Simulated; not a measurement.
These are the eigenvalues of the occupied orbitals of an atom or ion with whole-number occupations (eV). Calculated with a radial shooting solver on a logarithmic mesh with Libxc functionals: Dirac Kohn-Sham, HCTH/407, spin-unpolarised, spherical densities, finite nucleus; Fermi nuclear charge, rms radius of each element as measured or else 0.836 A^(1/3) + 0.57 fm.

orbital  eigenvalue
1s1/2     -135081.6
2s1/2     -25875.92
2p1/2     -25049.02
2p3/2     -19784.58
3s1/2     -6669.992
3p1/2     -6283.358
3p3/2     -5049.747
3d3/2     -4436.259
3d5/2     -4195.152
4s1/2     -1765.613
4p1/2     -1586.094
4p3/2     -1253.793
4d3/2     -968.3537
4d5/2     -908.5896
4f5/2     -531.9032
4f7/2     -515.4913
5s1/2     -407.1672
5p1/2     -333.7000
5p3/2     -249.0506
5d3/2     -141.0288
5d5/2     -128.4198
6s1/2      -62.8630
6p1/2      -41.1929
6p3/2      -28.1241
5f5/2      -12.0729
5f7/2      -10.4183
7s1/2       -9.3079

Which element is it, and in what charge state? The configuration may be excited. Open shells, if any, are shared by 2j + 1.

Answer. Z = 98, californium, charge +1: Cf+ in [Rn] 5f10 7s1. The list shows which subshells hold electrons but not how many an open one holds; the 1s level, -4964.2 hartree, gives Z - s = 99.6 by -(Z - s)^2/2, which with screening and relativity narrows Z to a few neighbours, and the depths of the outer levels then fix element, charge and occupations together.

The run behind this took 0.19 s of wall time on one thread (processor not recorded).
